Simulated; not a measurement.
Q: Coherent X-ray form factor from a spherical all-electron density. All-electron calculation, Dirac Kohn-Sham, PBE, spin-unpolarised, spherical densities, point nucleus. Program: a radial shooting solver on a logarithmic mesh with Libxc functionals.

sin(theta)/lambda (1/angstrom)  f0 (electrons)
0.05                                   102.903
0.1                                     99.908
0.15                                    95.695
0.2                                     90.928
0.25                                    86.043
0.3                                     81.271
0.4                                     72.459
0.5                                     64.869
0.6                                     58.513
0.8                                     48.818
1                                       41.895
1.25                                    35.527
1.5                                     30.533
2                                       22.702

The species is in the configuration that NIST lists as its ground one. Which atom or ion scatters so?

A: The seaborgium ion Sg2+, [Rn] 5f14 6d3 7s1. Extrapolating in s^2 from the first two rows gives f0(0) = 103.9, near the electron count 104; among species with that count, the fall with angle is slower the higher Z, and the table is that of Z = 106; from so few rows the species is fixed only to a neighbour or two.

Run time: the calculation behind this took 0.23 s of wall time on one thread (processor not recorded).
